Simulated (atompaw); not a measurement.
# Pseudopotential generation for vanadium: PAW (atompaw), PBE, non-relativistic.

```json
{"Element": "vanadium", "Generator": "atompaw 4.2.0.5", "Type": "PAW", "Functional": "PBE", "Relativity": "non-relativistic", "Frozen core": "[Ne]", "Valence charge": "13", "Reference configuration": "3s2 3p6 3d3 4s1 4p0 (charge +1)", "Partial waves": "3s (bound): rc 1.15 bohr; 4s (bound): rc 0.35 bohr; 3p (bound): rc 1.80 bohr; 4p (bound, empty): rc 2.10 bohr; 3d (bound): rc 2.10 bohr; 3d channel at 0.1 Ry: rc 2.10 bohr", "Local potential": "troulliermartins scheme with l = 3 at 1 Ry, radius 1.45 bohr", "Core correction": "smooth core density matched at 1.20 bohr", "Augmentation charge": "sinc compensation charge, radius 2.05 bohr; PAW radius 2.10 bohr; waves and projectors: custom polynom vanderbiltortho"}
```

Does this generation succeed?

No. atompaw 4.2.0.5 stopped with "atompaw: The overlap operator has at least one negative eigenvalue!": the overlap operator built from these waves and projectors is not positive definite.

Time and hardware: the atompaw run behind this lasted 0.27 s of wall time on one thread (processor not recorded).
